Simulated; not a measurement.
Values are calculated unless marked as measured or tabulated.
All-electron atom: neutral bohrium in [Rn] 5f14 6d5 7s2. Code: a radial shooting solver on a logarithmic mesh with Libxc functionals. Model: Dirac Kohn-Sham, LDA (Slater exchange, VWN5 correlation), spin-unpolarised, spherical densities, point nucleus; open shells fill j = l - 1/2 first.

Unscreened Slater integrals over Kohn-Sham orbitals (cm^-1). Large and small components are both included. Empty in this configuration: 7p1/2.

integral,value
"F0(6d5/2,6d5/2)",85367
"F2(6d5/2,6d5/2)",43258
"F4(6d5/2,6d5/2)",28163
"F0(6d5/2,6d3/2)",89462
"F2(6d5/2,6d3/2)",45388
"G2(6d5/2,6d3/2)",45148
"G4(6d5/2,6d3/2)",29509
"F0(6d5/2,7s1/2)",74565
"G2(6d5/2,7s1/2)",30382
"F0(6d5/2,5f7/2)",111030
"F2(6d5/2,5f7/2)",29256
"F4(6d5/2,5f7/2)",14027
"G1(6d5/2,5f7/2)",10994
"G3(6d5/2,5f7/2)",9197.9
"G5(6d5/2,5f7/2)",7211.4
"F0(6d5/2,7p1/2)",60760
"G3(6d5/2,7p1/2)",15134
"F0(6d3/2,6d3/2)",94180
"F2(6d3/2,6d3/2)",48323
"F0(6d3/2,7s1/2)",76992
"G2(6d3/2,7s1/2)",27930
"F0(6d3/2,5f7/2)",120600
"F2(6d3/2,5f7/2)",34865
"G3(6d3/2,5f7/2)",12003
"G5(6d3/2,5f7/2)",9332.0
"F0(6d3/2,7p1/2)",62029
"G1(6d3/2,7p1/2)",19469
"F0(7s1/2,7s1/2)",68464
"F0(7s1/2,5f7/2)",87940
"G3(7s1/2,5f7/2)",3629.0
"F0(7s1/2,7p1/2)",57783
"G1(7s1/2,7p1/2)",35797
"F0(5f7/2,5f7/2)",235100
"F2(5f7/2,5f7/2)",118410
"F4(5f7/2,5f7/2)",78264
"F6(5f7/2,5f7/2)",57876
"F0(5f7/2,7p1/2)",67300
"G4(5f7/2,7p1/2)",1744.0
"F0(7p1/2,7p1/2)",51124

The run behind this took 0.27 s of wall time on one thread (processor not recorded).
